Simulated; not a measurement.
Problem. Isoelectronic series with 20 electrons, each ion in its NIST ground configuration. Calculated with a radial shooting solver on a logarithmic mesh with Libxc functionals: scalar-relativistic Kohn-Sham, PBE, spin-polarised, spherical densities, point nucleus; open shells are filled with parallel spins first (spin-orbit coupling, left out, can overturn this in heavy ions). Total energies (hartree) and orbital eigenvalues (eV) (* marks an orbital that is empty in some or all of the ions):

ion    configuration  E (hartree)        4s*         3p
Ca          [Ar] 4s2   -680.32517    -3.7664   -28.0081
Mn5+        [Ar] 3d2  -1151.77847   -56.0442  -134.2812
Zn10+       [Ar] 3d2  -1756.50930  -158.2623  -330.9835
Br15+       [Ar] 3d2  -2495.96157  -305.6334  -606.2881
Zr20+       [Ar] 3d2  -3372.75939  -498.1056  -959.9466
Rh25+       [Ar] 3d2  -4390.19405  -736.2961  -1392.534
Cs35+       [Ar] 3d2   -6863.6299  -1354.033  -2498.521
Nd40+       [Ar] 3d2   -8329.9618  -1736.429  -3174.552
Tb45+       [Ar] 3d2   -9957.8519  -2170.278  -3934.731
Yb50+       [Ar] 3d2  -11755.1320  -2657.884  -4780.925
Re55+       [Ar] 3d2  -13731.1194  -3202.021  -5715.231
Hg60+       [Ar] 3d2  -15896.9848  -3806.047  -6739.983
At65+       [Ar] 3d2  -18266.2666  -4474.057  -7857.767

Estimate the row of Sn30+ ([Ar] 3d2).

Solution. E (hartree) -5552.24027; 4s* -1021.181; 3p -1904.991.

Timing: 14 timed runs behind this took 0.18 to 0.2 s of wall time each (median 0.2 s), on one thread (processor not recorded).
